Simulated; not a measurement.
Born–Oppenheimer molecular dynamics of CH₇O₃Si (12 atoms, charge 0, multiplicity 2). It starts at the highest image of a converged band. Of that band: The profile has 2 maxima (images 5, 8) with wells between them (image 7): this band takes more than one step, which may be the mechanism or a detour left from its start path. A vibrational analysis at the climbing image gives one clearly imaginary mode, 1522i cm⁻¹: a first-order saddle point.

Method: UKS BHLYP-D4/def2-SVP.

```
ensemble                      : NVE (velocity Verlet)
time step                     : 0.5 fs
steps asked                   : 200
starting velocities drawn for : 100 K
seed                          : 11059
```

First frame:

```xyz
12
Properties=species:S:1:pos:R:3
Si -0.114 -0.191 0.157
H -0.028 -0.093 1.807
O 1.318 0.059 -0.617
H 1.778 -0.714 -0.933
O -1.140 1.024 -0.265
H -1.088 1.350 -1.161
O -0.608 -1.677 -0.379
H -1.410 -2.050 -0.023
C 0.040 0.131 3.260
H -0.187 -0.845 3.685
H 1.063 0.465 3.416
H -0.717 0.891 3.433
```

What does the run give?

All steps were run.

```json
{
 "steps done": "200",
 "time covered": "100 fs",
 "mean temperature over the second half": "388 K",
 "spread of the potential energy over the second half": "2.8 meV per atom",
 "mean potential energy of the second half above the start": "-31.0 meV per atom"
}
```

The conserved energy stayed within 0.076 meV per atom of its start (net change 0.045 meV per atom), so the integration is sound. The kinetic energy rose, since the run started high on the potential surface and went downhill. It ends in pieces (CH3 + H4O3Si), so much of that is their flight and rotation, not heat. A run of 0.1 ps of so small a system gives no equilibrium averages.

What happens to the structure?

Between its relaxed ends the band would form H2–C9 and break Si1–H2. These pairs go: H2–C9 1.47 → 3.45 Å, Si1–H2 1.66 → 1.51 Å. In the last frame they stand as before the step (other bonds may differ from the relaxed reactants and products). It ends as CH3 + H4O3Si. Pairs count as bonded within 1.25 times the sum of covalent radii (0.12 Å more for H–H). The details hang on the random start.

How do temperature and energy run in time?


```
time (fs)  T (K)  potential energy less start (eV)  conserved less start (meV/atom)
        0    100                             0.000                             0.00
        8     63                             0.048                             0.01
       16    126                            -0.034                            -0.01
       24    184                            -0.109                            -0.01
       32    240                            -0.181                            -0.01
       40    243                            -0.184                             0.04
       48    310                            -0.271                             0.05
       56    334                            -0.302                             0.06
       64    402                            -0.390                             0.04
       72    372                            -0.351                             0.05
       80    416                            -0.408                             0.03
       88    416                            -0.408                             0.03
       96    400                            -0.387                             0.05
```

Run time: 3.1 min on 4 threads of AMD EPYC 9R45 96-Core Processor (Zen 5), on a shared host, peak memory 0.34 GiB.
